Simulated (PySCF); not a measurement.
Species: C2H9P3Se.
Geometry (PBE0-D3(BJ)/def2-SVP, Å), atoms numbered from 1 in this order:
```xyz
15
C2H9P3Se angstrom
C     -0.8888   -1.6310   -0.6854
P     -1.2181    0.1903   -0.6808
C     -1.4152    0.5352    1.1220
P      0.8369    1.0015   -0.8912
P      2.2574   -0.3684    0.1634
Se     0.9388    3.0553   -0.4629
H     -1.8457   -2.1460   -0.5043
H     -0.5344   -1.9369   -1.6815
H     -0.1590   -1.9606    0.0702
H     -1.2904    1.6181    1.2758
H     -0.6976   -0.0072    1.7569
H     -2.4376    0.2563    1.4193
H      1.1331    0.6214   -2.2345
H      1.9577    0.2377    1.4210
H      3.3407    0.5253   -0.0915
```

Level: PBE0/pcSseg-1 in PySCF, non-relativistic, on one gas-phase PBE0-D3(BJ)/def2-SVP geometry that isn't relaxed in the solvent. The solvent is an IEF-PCM continuum (Bondi radii, 1.10 Å for H, scaled by 1.2). Specific hydrogen bonds and non-electrostatic terms are outside this model. Spin–orbit coupling is left out although an atom past zinc is present.

```tsv
run	E − E(gas) (kcal/mol)	HOMO (eV)	HOMO–LUMO gap (eV)	dipole (D)
gas	0.00	-6.11	4.99	4.14
P	-8.14	-6.28	5.34	6.11
Q	-7.79	-6.27	5.32	6.03
```

**Question.** The runs were made in dichloromethane and tetrahydrofuran. Which run belongs to which solvent?

**Answer.** P = dichloromethane, Q = tetrahydrofuran. The dielectric constants are 7.426 (tetrahydrofuran), 8.93 (dichloromethane), and the energy falls further as ε rises. In this model the ground state sees the solvent through ε alone.

**Question.** How constant is the ratio of the lowering to (ε − 1)/(2ε + 1)?

**Answer.** 
```csv
solvent,(ε − 1)/(2ε + 1),E − E(gas) (kcal/mol),ratio (kcal/mol),polarisation term (kcal/mol)
tetrahydrofuran,0.405,-7.79,-19.2,-9.58
dichloromethane,0.420,-8.14,-19.4,-10.10
```

The ratio changes by +0.7 % in size from tetrahydrofuran to dichloromethane. The polarisation term is half the interaction of the solute with the induced surface charges.

Cost: 3 timed runs behind this (PBE0/pcSseg-1 NMR shielding; inputs of 15 atoms) needed 27 to 32 s of wall time each, on one thread of Arm Neoverse V2. The hosts were shared with other jobs, which can slow a run.
